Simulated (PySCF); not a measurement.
**Au(NCMe)I (CC#[N]->[Au][I], C$_{2}$H$_{3}$AuIN): shieldings with and without spin–orbit coupling**

Bonds: Au1-N2 2.021 Å, Au1-I8 2.543 Å, N2-C3 1.153 Å, C3-C4 1.447 Å. C4 carries H5, H6, H7.

Level of theory for the GIAO shieldings: PBE0/pcSseg-1 (x2c-TZVPall-2c with s functions decontracted on Au, x2c-TZVPall-2c with s functions decontracted on I), no solvent, Gaussian nuclear model, structure from PBE0-D3(BJ)/def2-SVP (PySCF integrals, density fitting).

Equivalent atoms are averaged.

Isotropic shieldings, spin-free X2C:
```
   atoms  σ (ppm)
     Au1     7066
      I8     5160
      N2     45.5
      C3     75.4
      C4    182.9
H5/H6/H7    29.04
```

(1) What does spin–orbit coupling add to each value?

(2) How much does spin–orbit coupling lower the total energy, and what happens to the HOMO–LUMO gap?

## Answers

(1) 
| atoms | place against the nearest atom past Zn | spin change | σ, full (ppm) |
| --- | --- | --- | --- |
| Au1 | itself | +5649 | 12715 |
| I8 | itself | +1192 | 6352 |
| N2 | bonded | -27.9 | 17.6 |
| C3 | 2 bonds away | -3.3 | 72.1 |
| C4 | 3 bonds away | -0.3 | 182.6 |
| H5/H6/H7 | 4 bonds away | +0.41 | 29.45 |

Spin change: spin–orbit X2C less spin-free X2C; at a heavy nucleus it also holds the spin-dependent field terms, which shield all compounds of the element alike (a few ppm at F already). Among H and C the largest spin change is at C3 (2 bonds away): deshielded by 3.3 ppm, so its chemical shift rises against a spin-free estimate.

(2) With screened-nuclear spin–orbit coupling the energy falls by 545.6 eV, nearly all of it in the cores of the heavy atoms; the gap goes from 5.23 to 4.85 eV.

Of two timed runs behind this (inputs of 8 atoms), the shorter needed 2.3 min of wall time and the longer 10 min, on one thread of Arm Neoverse V2. The hosts were shared with other jobs.
